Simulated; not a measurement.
C2H7BCl2O (SMILES COC.ClBCl), singlet, at a GFN2-xTB geometry; HF/6-311G**.

Here is a job for the program.
Input:
```yaml
crystal:
  periodic: [false, false, false]
  atoms:
    - {symbol: B, position_ang: [-0.35312927, 0.17056946, 0.66519594]}
    - {symbol: H, position_ang: [-0.96352589, -0.23352411, 1.59116942]}
    - {symbol: Cl, position_ang: [0.95636370, 1.32317402, 1.12767853]}
    - {symbol: Cl, position_ang: [-1.42130940, 0.79026756, -0.67948679]}
    - {symbol: C, position_ang: [1.25768868, -0.80448424, -1.07851363]}
    - {symbol: O, position_ang: [0.42578588, -1.11486999, 0.04386230]}
    - {symbol: C, position_ang: [-0.45272630, -2.20141183, -0.24424866]}
    - {symbol: H, position_ang: [0.65155146, -0.50770867, -1.93754606]}
    - {symbol: H, position_ang: [1.90022948, 0.02261953, -0.78029862]}
    - {symbol: H, position_ang: [1.86073891, -1.68055737, -1.31812451]}
    - {symbol: H, position_ang: [0.14099387, -3.05574433, -0.57149466]}
    - {symbol: H, position_ang: [-1.17412025, -1.92158249, -1.01614148]}
    - {symbol: H, position_ang: [-0.98220553, -2.45052042, 0.67287216]}
basis:
  gaussian:
    orbitals: 6-311G__.json
hamiltonian:
  xc: hf
```
The basis file holds 6-311G** in the JSON format of the Basis Set Exchange.

Output, abridged:

```
Functional definition: HF
1703 factors; their error is unknown
mean field evaluation 1: about -29888.7093 eV, gradient 2.6e1 eV
mean field evaluation 2: about -29890.8396 eV, gradient 7.9e0 eV
mean field evaluation 4: about -29891.0574 eV, gradient 6.7e-1 eV
mean field evaluation 8: about -29891.1986 eV, gradient 6.1e-1 eV
mean field -29891.19874995 eV, -1098.4812930784 hartree, gradient 1.0e-5 eV, S^2 0.000000; 0 other end points of the search recorded, 0 dependent functions left out
reference -29891.19874995 eV, -1098.4812930784 hartree; 33, 33 occupied and 135, 135 virtual orbitals, 1703 factors
Total energy: -29891.19874995 eV, -1098.4812930784 hartree
```
